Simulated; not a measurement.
Results of a calculation; reference values are marked as such.
Correlation energies from several functionals, in hartree. Species: C4+ [He]; Lu+ [Xe] 4f14 6s2; B+ [He] 2s2. Code: a radial shooting solver on a logarithmic mesh with Libxc functionals. Model: non-relativistic Kohn-Sham, LDA (Slater exchange, Perdew-Wang correlation), spin-polarised, spherical densities, point nucleus. Every spin shell is full or empty, so the densities are truly spherical. Functionals are evaluated on that one density, not self-consistently.

functional	C4+	Lu+	B+
PW92	-0.17249	-7.1835	-0.25161
PZ	-0.17189	-7.1877	-0.25141
PBE	-0.046899	-4.1648	-0.091601
PBEsol	-0.060278	-4.6782	-0.11250
LYP	-0.050168	-3.7673	-0.10694
PW91	-0.056921	-4.4774	-0.10246
OP (B88)	-0.071538	-3.6786	-0.11231
TPSS	-0.047877	-4.1654	-0.093280
revTPSS	-0.050152	-4.2046	-0.098592
SCAN	-0.042846	-4.2356	-0.091089
r2SCAN	-0.042846	-4.2540	-0.091330
B95	-0.063814	-5.1759	-0.10576
Tao-Mo	-0.032555	-4.0666	-0.070309

Timing: 3 timed runs behind this took 0.11 to 0.43 s of wall time each, on one thread (processor not recorded).
